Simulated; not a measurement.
The zinc ion Zn4+, 26 electrons, occupied as [Ar] 3d8.

Calculated with a radial shooting solver on a logarithmic mesh with Libxc functionals: Dirac Kohn-Sham, XLYP, spin-unpolarised, spherical densities, point nucleus; open shells are shared between the two j in proportion to 2j + 1.

Energy parts (eV):
total: -48760.779
kinetic: 49674.422
electron-nucleus: -115900.054
Hartree: 19376.791
exchange-correlation: -1911.938

Orbitals (lengths in bohr, moments of r in powers of bohr):
orbital,occ.,eigenvalue (eV),<1/r>
1s1/2,2,-9595.002,30.23
2s1/2,2,-1226.648,6.621
2p1/2,2,-1088.526,6.579
2p3/2,4,-1064.633,6.422
3s1/2,2,-194.5724,2.124
3p1/2,2,-150.5380,2.002
3p3/2,4,-147.3384,1.965
3d3/2,3.2,-73.6067,1.670
3d5/2,4.8,-73.1767,1.660
4s1/2,0,-50.2973,0.7090
4p1/2,0,-40.3926,0.6286
4p3/2,0,-40.0176,0.6222

The highest occupied level is 3d5/2 at -73.177 eV. The density falls to 0.001 e/bohr^3 at r = 2.42 bohr.

Time and hardware: the calculation behind this needed 0.14 s on one thread (processor not recorded).
